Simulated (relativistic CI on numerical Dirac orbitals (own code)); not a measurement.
**Level scheme of Hs63+**

These numbers are calculated, not measured: Dirac-Coulomb-Breit CI, separate exchange-only KLI orbitals for each configuration, model QED (radiative potential, 1s self-energy scaled to tabulated hydrogen-like ionisation energies), unscaled Slater integrals (own radial code, finite nucleus).

Configurations in the expansion (outside the closed core [Ar] 3d10): 4s²4p⁶4d⁹, 4s²4p⁶4d⁸4f, 4s²4p⁵4d¹⁰, 4s²4p⁵4d⁹4f, 4s4p⁶4d¹⁰, 4s4p⁶4d⁹4f, 4s²4p⁶4d⁸5s, 4s²4p⁶4d⁷4f5s, 4s²4p⁶4d⁸5p, 4s²4p⁵4d⁹5s, 4s²4p⁶4d⁸5f, 4s²4p⁶4d⁷5s5p, 4p⁶4d¹⁰4f, 4s²4p⁵4d⁹5d, 4s²4p⁶4d⁸6p, 4p⁶4d¹⁰5p, 4p⁶4d⁹4f², 4p⁶4d⁸4f³, 4p⁵4d¹⁰4f², 4p⁵4d⁹4f³, 4p⁶4d⁸4f²5s, 4s²4p⁶4d⁷5s², 4s²4p⁶4d⁶4f5s², 4s²4p⁵4d⁷4f5s², 4s4p⁶4d⁷4f5s², 4p⁶4d¹⁰5s, 4p⁵4d¹⁰4f5s. Double excitations out of closed p, d and f shells are left out; levels of such configurations are missing from the list, as are those of other unlisted configurations, and high levels can miss mixing partners. These lack a partner that the ground configuration has and come out too high: 4s²4p⁶4d⁸5p, 4s²4p⁵4d⁹5s, 4s²4p⁶4d⁸5f, 4s²4p⁵4d⁹5d, 4s²4p⁶4d⁸6p.

The lowest level is 4s²4p⁶4d⁹ ²D5/2, with 100 % of that term; Hund's rules for 4s²4p⁶4d⁹ give ²D with J = 5/2, in agreement.

| No. | Configuration | Term | J | E (eV) | % | Next component (%) |
| --- | --- | --- | --- | --- | --- | --- |
| 1 | 4s²4p⁶4d⁹ | ²D | 5/2 | 0.000 | 100 |  |
| 2 | 4s²4p⁶4d⁹ | ²D | 3/2 | 125.993 | 100 |  |
| 3 | 4d⁸(1D)4f | ²F° | 5/2 | 355.796 | 29 | 26 ⁴D° |
| 4 | 4d⁸(3F)4f | ⁴P° | 3/2 | 358.579 | 35 | 20 ⁴D° |
| 5 | 4d⁸(3F)4f | ⁴F° | 7/2 | 359.816 | 37 | 22 ²G° |
| 6 | 4d⁸(3F)4f | ²I° | 13/2 | 362.576 | 46 | 31 ⁴I° |
| 7 | 4d⁸(3F)4f | ⁴G° | 9/2 | 364.738 | 32 | 24 ²H° |
| 8 | 4d⁸(1D)4f | ²F° | 5/2 | 365.650 | 38 | 20 ⁴F° |
| 9 | 4d⁸(3F)4f | ⁴H° | 11/2 | 367.060 | 35 | 31 ²H° |
| 10 | 4d⁸(1D)4f | ²G° | 7/2 | 370.958 | 34 | 23 ⁴F° |
| 11 | 4d⁸(1D)4f | ²D° | 3/2 | 372.086 | 47 | 25 ⁴D° |
| 12 | 4d⁸(1D)4f | ²H° | 9/2 | 375.200 | 37 | 26 ²G° |
| 13 | 4d⁸(1D)4f | ²P° | 1/2 | 376.181 | 50 | 46 ⁴D° |
| 14 | 4d⁸(1S)4f | ²F° | 5/2 | 388.137 | 54 | 23 ⁴G° |
| 15 | 4d⁸(3F)4f | ⁴I° | 15/2 | 397.971 | 82 | 18 ²K° |
| 16 | 4d⁸(3F)4f | ²P° | 1/2 | 398.854 | 46 | 32 ²S° |
| 17 | 4d⁸(3F)4f | ²G° | 9/2 | 399.582 | 53 | 32 ⁴F° |
| 18 | 4d⁸(3F)4f | ⁴H° | 13/2 | 402.089 | 68 | 29 ²I° |
| 19 | 4d⁸(3F)4f | ²F° | 7/2 | 405.539 | 50 | 24 ⁴D° |
| 20 | 4d⁸(1D)4f | ²H° | 11/2 | 405.988 | 47 | 46 ⁴G° |
| 21 | 4d⁸(1D)4f | ²P° | 3/2 | 408.849 | 37 | 25 ²D° |
| 22 | 4d⁸(1D)4f | ²G° | 9/2 | 412.855 | 46 | 37 ⁴F° |
| 23 | 4d⁸(1D)4f | ²D° | 5/2 | 416.408 | 48 | 26 ²F° |
| 24 | 4d⁸(3F)4f | ⁴G° | 11/2 | 416.805 | 50 | 41 ²H° |
| 25 | 4d⁸(3P)4f | ²D° | 3/2 | 420.598 | 38 | 34 ²P° |
| 26 | 4d⁸(1S)4f | ²F° | 7/2 | 428.842 | 53 | 21 ⁴D° |
| 27 | 4d⁸(1G)4f | ²F° | 5/2 | 430.750 | 27 | 23 ²D° |
| 28 | 4d⁸(1D)4f | ²F° | 7/2 | 430.888 | 27 | 22 ⁴F° |
| 29 | 4s²4p⁵4d¹⁰ | ²P° | 3/2 | 452.739 | 63 | 12 4s²4p⁶4d⁸4f ²P° |
| 30 | 4d⁸(3P)4f | ⁴F° | 3/2 | 478.178 | 74 | 12 ²D° |

Energies count from the lowest computed level; ° marks odd parity. Percentages are summed over parent terms; the parents shown are those of the largest component, closed shells are left out there.

The mean weight of the leading LS term, summed over parents, in these 30 levels is 49 %, and that of the leading jj configuration (from the same eigenvectors) 96 %, so jj coupling describes them better and the LS labels are nominal.

At this charge energies of transitions that change n are usually good to better than 1 %, and those within a shell (Δn = 0) to a few per cent.

LS names give the leading component of a level, which can be under half, so a name can repeat, a term be missing and a line seem to break the LS rules.

The run behind this took 17 s on one thread of Arm Neoverse N1. The host was shared with other jobs.
